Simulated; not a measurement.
Species: O2+. Configuration: 2s2 2p2 3s2 (not the ground configuration). Calculated with a radial shooting solver on a logarithmic mesh with Libxc functionals: non-relativistic Kohn-Sham, r2SCAN, spin-polarised, spherical densities, point nucleus; open shells are filled with parallel spins first; meta-GGA in the generalised Kohn-Sham scheme.

Unscreened Slater integrals over Kohn-Sham orbitals (cm^-1). They are taken over the spin-up orbitals. Empty in this configuration: 3p.

\begin{tabular}{lr}
integral & value \\ \hline
F0(3s,3s) & 79676 \\
F0(3s,2p) & 104510 \\
G1(3s,2p) & 8030.5 \\
F0(3s,2s) & 102910 \\
G0(3s,2s) & 6576.8 \\
F0(3s,3p) & 79084 \\
G1(3s,3p) & 53704 \\
F0(2p,2p) & 277190 \\
F2(2p,2p) & 131360 \\
F0(2p,2s) & 253510 \\
G1(2p,2s) & 143970 \\
F0(2p,3p) & 104400 \\
F2(2p,3p) & 20353 \\
G0(2p,3p) & 7632.3 \\
G2(2p,3p) & 7997.2 \\
F0(2s,2s) & 238430 \\
F0(2s,3p) & 102320 \\
G1(2s,3p) & 5897.9 \\
F0(3p,3p) & 78561 \\
F2(3p,3p) & 40963 \\
\end{tabular}

Derived for the open shells (J is the average intra-shell exchange parameter used in DFT+U). 2p: J = F2/5 = 26270 cm^-1; in LS coupling 1D lies 6 F2/25 = 31530 cm^-1 above 3P.

The calculation behind this needed 0.09 s of wall time on one thread (processor not recorded).
